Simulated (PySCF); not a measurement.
F3Ge, charge +1, singlet, geometry from GFN2-xTB (a state made from the parent by changing its charge). Base run: MN15/STO-3G in PySCF.

Input for PySCF:
```python
from pyscf import gto, scf, dft

mol = gto.Mole()
mol.atom = '''
    F    -1.06955497   -1.29731150    0.03732072
    Ge    0.00000000    0.00000000   -0.00000000
    F     1.65849644   -0.27790088   -0.02276996
    F    -0.58894146    1.57521237   -0.01455076
'''
mol.basis = 'sto-3g'
mol.charge = 1
mol.verbose = 4
mol.build()

mf = dft.RKS(mol)
mf.xc = 'mn15'
mf.kernel()
mf.analyze()
```

Each row names what was changed in the base input (with any setting that the change needs).

```tsv
change	ΔE vs base (mEh)	grid points	electrons on the grid
base	0.000	63432	57.99997
grids.prune = off	0.000	107016	57.99997
grids.radi_method = delley	-0.005	66480	57.99997
grids.atom_grid = (30, 110)	51.220	9832	57.99791
grids.level = 7	0.013	353864	58.00000
grids.level = 1	0.207	23320	57.99987
grids.level = 5	0.014	176376	58.00000
small_rho_cutoff = 0	0.000	63432	57.99997
grids.radi_method = mura_knowles	0.002	60416	57.99997
grids.level = 2	-0.051	47856	57.99993
grids.becke_scheme = stratmann	0.013	63432	57.99999
```
